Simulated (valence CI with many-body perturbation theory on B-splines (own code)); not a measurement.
**Es²⁷⁺: M1 decay**

Method: relativistic CI+MBPT: four valence electrons over a frozen Dirac-Fock core [Xe] 4f14, radial functions for each j: 7 s, 7 p, 8 d, 6 f, 4 g, 1 h, with the one-electron correlation potential Σ1, the two-electron term Σ2, the three-electron term Σ3, Breit, model QED; selected CI, second order for the rest, scaled by the run's own slope (own B-spline code, finite nucleus).

No measured spectrum was set against this ion. As an estimate, large intervals hold to a few tenths of a per cent, small ones and those within an open d or f shell to about a per cent. Excitations out of the core, of the other parity, are not computed and may begin above about 95.7 eV (a cautious bound); beyond it only levels of the ground parity were kept, without lifetimes.

Lines 1 to 50 of 120 in falling wavelength, among levels below 95.72 eV, chosen from the decays that carry over 1 % of a level's rate. Wavelengths and rates use the calculated energies. S is in atomic units (e²a₀⁴ for E2 and M2, e²a₀⁶ for E3), for M1 in squared Bohr magnetons. Weak lines are less certain than strong ones. Lines between different terms over intervals too small for the method are left out, as are lines whose strength nearly cancels. The highest levels of a list are the least certain.

Levels are named by their leading jj configuration (3d3/2^4 stands for four electrons in 3d with j = 3/2), which in mixed levels can hold well under half, so a name can repeat and another be missing. Letters in brackets count levels of one name in rising energy.

```tsv
λ vac (Å)	Upper	Lower	Type	A (s⁻¹)	S (a.u.)
14730	(5d3/2^3 5d5/2) J=3	(5d3/2^3 5d5/2) J=2	M1	3.68e+00	3.06e+00
12500	(5d3/2^2 5d5/2^2) J=6	(5d3/2^2 5d5/2^2) J=5	M1	3.58e+00	3.38e+00
9789	(5d3/2^3 5d5/2) J=3	(5d3/2^3 5d5/2) J=4	M1	8.64e+00	2.10e+00
3605	(5d3/2^2 5d5/2^2) J=4 [b]	(5d3/2^2 5d5/2^2) J=3 [a]	M1	1.28e+02	2.00e+00
3287	(5d3/2^3 5d5/2) J=2	(5d3/2^3 5d5/2) J=1	M1	4.19e+02	2.76e+00
3018	(5d3/2^2 5d5/2^2) J=2 [d]	(5d3/2^2 5d5/2^2) J=2 [c]	M1	2.98e+02	1.52e+00
2620	(5d3/2^2 5d5/2^2) J=2 [b]	(5d3/2^2 5d5/2^2) J=2 [a]	M1	2.74e+02	9.15e-01
1704	(5d3/2^2 5d5/2^2) J=2 [d]	(5d3/2^2 5d5/2^2) J=2 [b]	M1	2.03e+02	1.87e-01
1582	(5d3/2^2 5d5/2^2) J=2 [d]	(5d3/2^2 5d5/2^2) J=3 [b]	M1	5.94e+01	4.36e-02
1511	(5d3/2^2 5d5/2^2) J=4 [c]	(5d3/2^2 5d5/2^2) J=4 [a]	M1	5.63e+02	6.49e-01
1416	(5d3/2^2 5d5/2^2) J=2 [d]	(5d3/2^2 5d5/2^2) J=1	M1	7.98e+01	4.20e-02
1282	(5d3/2 5d5/2^3) J=3 [a]	(5d3/2^2 5d5/2^2) J=4 [c]	M1	1.22e+03	6.67e-01
1207	(5d3/2 5d5/2^3) J=2 [a]	(5d3/2^2 5d5/2^2) J=2 [d]	M1	9.89e+02	3.23e-01
1205	(5d3/2 5d5/2^3) J=1 [b]	(5d3/2^2 5d5/2^2) J=0 [b]	M1	4.35e+03	8.46e-01
1144	(5d3/2 5d5/2^3) J=3 [b]	(5d3/2^2 5d5/2^2) J=2 [d]	M1	1.55e+03	6.01e-01
1134	(5d3/2^2 5d5/2^2) J=2 [d]	(5d3/2^2 5d5/2^2) J=3 [a]	M1	3.07e+02	8.30e-02
1032	(5d3/2^2 5d5/2^2) J=2 [d]	(5d3/2^2 5d5/2^2) J=2 [a]	M1	4.96e+01	1.01e-02
1009	(5d5/2^4) J=4	(5d3/2 5d5/2^3) J=3 [c]	M1	1.92e+03	6.59e-01
980.3	(5d3/2^2 5d5/2^2) J=0 [b]	(5d3/2^2 5d5/2^2) J=1	M1	6.28e+03	2.19e-01
951.7	(5d3/2^2 5d5/2^2) J=2 [a]	(5d3/2^3 5d5/2) J=3	M1	1.05e+03	1.69e-01
895.0	(5d3/2^2 5d5/2^2) J=4 [a]	(5d3/2^3 5d5/2) J=3	M1	4.98e+03	1.19e+00
893.9	(5d3/2^2 5d5/2^2) J=2 [a]	(5d3/2^3 5d5/2) J=2	M1	1.30e+04	1.72e+00
887.7	(5d3/2 5d5/2^3) J=3 [a]	(5d3/2^2 5d5/2^2) J=2 [b]	M1	1.52e+03	2.75e-01
879.4	(5d3/2^2 5d5/2^2) J=3 [a]	(5d3/2^3 5d5/2) J=3	M1	2.67e+04	4.71e+00
874.0	(5d3/2 5d5/2^3) J=1 [b]	(5d3/2^2 5d5/2^2) J=2 [d]	M1	1.40e+04	1.04e+00
873.8	(5d3/2 5d5/2^3) J=3 [a]	(5d3/2^2 5d5/2^2) J=4 [b]	M1	4.03e+03	6.99e-01
865.2	(5d3/2 5d5/2^3) J=3 [c]	(5d3/2^2 5d5/2^2) J=2 [d]	M1	4.73e+03	7.95e-01
862.4	(5d3/2 5d5/2^3) J=2 [a]	(5d3/2^2 5d5/2^2) J=2 [c]	M1	3.38e+03	4.02e-01
850.0	(5d5/2^4) J=2	(5d3/2 5d5/2^3) J=3 [c]	M1	7.03e+03	8.00e-01
829.9	(5d3/2^2 5d5/2^2) J=3 [a]	(5d3/2^3 5d5/2) J=2	M1	1.94e+04	2.88e+00
829.5	(5d3/2 5d5/2^3) J=3 [b]	(5d3/2^2 5d5/2^2) J=2 [c]	M1	1.16e+03	1.72e-01
820.0	(5d3/2^2 5d5/2^2) J=4 [a]	(5d3/2^3 5d5/2) J=4	M1	4.15e+04	7.64e+00
816.6	(5d3/2^3 5d5/2) J=1	(5d3/2^4) J=0	M1	4.57e+04	2.77e+00
815.6	(5d3/2 5d5/2^3) J=1 [a]	(5d3/2^2 5d5/2^2) J=2 [b]	M1	4.56e+03	2.75e-01
803.2	(5d3/2 5d5/2^3) J=2 [b]	(5d3/2^2 5d5/2^2) J=2 [d]	M1	2.62e+03	2.52e-01
785.7	(5d5/2^4) J=4	(5d3/2 5d5/2^3) J=3 [b]	M1	6.33e+03	1.03e+00
777.2	(5d3/2 5d5/2^3) J=5	(5d3/2^2 5d5/2^2) J=4 [b]	M1	2.08e+04	3.98e+00
768.5	(5d3/2 5d5/2^3) J=4 [a]	(5d3/2^2 5d5/2^2) J=5	M1	4.55e+03	6.89e-01
744.8	(5d3/2^2 5d5/2^2) J=5	(5d3/2^3 5d5/2) J=4	M1	2.37e+04	3.99e+00
743.3	(5d3/2 5d5/2^3) J=1 [a]	(5d3/2^2 5d5/2^2) J=1	M1	2.71e+04	1.24e+00
724.3	(5d3/2 5d5/2^3) J=5	(5d3/2^2 5d5/2^2) J=6	M1	1.08e+04	1.68e+00
724.0	(5d3/2^2 5d5/2^2) J=1	(5d3/2^3 5d5/2) J=2	M1	4.59e+04	1.94e+00
720.8	(5d3/2^2 5d5/2^2) J=3 [b]	(5d3/2^3 5d5/2) J=3	M1	6.43e+03	6.25e-01
716.2	(5d3/2 5d5/2^3) J=3 [c]	(5d3/2^2 5d5/2^2) J=4 [c]	M1	2.63e+04	2.51e+00
711.9	(5d3/2 5d5/2^3) J=4 [a]	(5d3/2^2 5d5/2^2) J=3 [a]	M1	2.43e+04	2.93e+00
710.2	(5d3/2 5d5/2^3) J=6	(5d3/2^2 5d5/2^2) J=6	M1	2.18e+04	3.76e+00
707.0	(5d3/2^2 5d5/2^2) J=4 [b]	(5d3/2^3 5d5/2) J=3	M1	9.64e+03	1.14e+00
706.7	(5d3/2^2 5d5/2^2) J=0 [a]	(5d3/2^3 5d5/2) J=1	M1	1.15e+05	1.51e+00
706.6	(5d3/2 5d5/2^3) J=2 [a]	(5d3/2^2 5d5/2^2) J=2 [b]	M1	2.33e+04	1.53e+00
703.4	(5d3/2 5d5/2^3) J=3 [a]	(5d3/2^2 5d5/2^2) J=3 [a]	M1	4.02e+04	3.63e+00
```

Timing: the run behind this took 3.2 min (wall time) on one thread of Intel Xeon at 2.3 GHz. The host was shared with other jobs.
